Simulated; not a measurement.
AlFH4OSi2 (`O[Si]1(F)[AlH][SiH2]1`). Charge 0, multiplicity 1.

```xyz
9

O     0.577    2.113   -0.718
Si   -0.137    0.635   -0.669
F    -1.292    0.695   -1.788
Al    1.213   -1.253    0.032
Si   -0.480   -0.342    1.394
H     0.056    2.835   -1.076
H     2.161   -2.510   -0.175
H    -1.435   -0.554    2.534
H    -0.664   -1.619    0.467
```

**Question.** What are the harmonic wavenumbers in cm⁻¹ at PBE0-D4/def2-TZVP (finite differences of forces, unscaled)? (Estimate.)

**Answer.** The calculation gave: 106, 155, 178, 221, 274, 342, 365, 387, 441, 465, 511, 544, 613, 789, 880, 923, 997, 1754, 1905, 2121, 3903.

**Question.** Is this a minimum?

**Answer.** Yes, all 21 modes are real.

**Question.** Give the ideal-gas thermochemistry at 298.15 K and 1 bar (rigid rotor, harmonic oscillator; point group C1, symmetry number 1).

**Answer.** Zero-point energy 106.9 kJ/mol; H(298) − E = 130.7 kJ/mol; entropy 364.9 J/(mol·K), of which translation 168.8, rotation 117.0, vibration 79.2; G(298) − E = 21.9 kJ/mol.

Wall times of runs on this molecule (9 atoms): PBE0-D4/def2-TZVP relaxation, 36 s; PBE0-D4/def2-TZVP vibrational analysis, 98 s. They ran on 4 threads (processor not recorded). The program was a development build.
